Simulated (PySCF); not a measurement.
## How methods differ on the ionisation energy of Po(72+)

Po(72+) [Ne] 3s2 → Po(73+) [Ne] 3s1 [3s1/2^1, M_J = 1/2], as a difference of total energies. Calculation: PySCF 2.14, in an even-tempered Gaussian basis (17 s from 27 bohr⁻², ratio 2.4; 14 p from 35 bohr⁻², ratio 2.4; 4 d from 110 bohr⁻², ratio 2.6; 4 f from 170 bohr⁻², ratio 2.6); the two-component X2C-1e Hamiltonian. Correlated levels: 1s2 frozen; the 46 highest virtual spinors dropped. "Screened" scales the spin-orbit matrix elements by Boettger's factors to mimic the two-electron term; Breit and QED terms are absent.

| method | ionisation energy (eV) |
| --- | --- |
| GHF (spin-free) | 9561.0 |
| GMP2 (spin-free) | 9564.2 |
| GHF (screened spin-orbit) | 9559.6 |
| GMP2 (screened spin-orbit) | 9563.5 |

How much does correlation contribute at GMP2 (screened spin-orbit)?

9563.5 − (9559.6) = 3.9 eV, measured against GHF (screened spin-orbit).

Breit and QED terms and the two-electron picture change are absent.

For comparison: 9550 ± 70 eV (theoretical estimate listed by NIST; NIST Atomic Spectra Database, ionization energies).
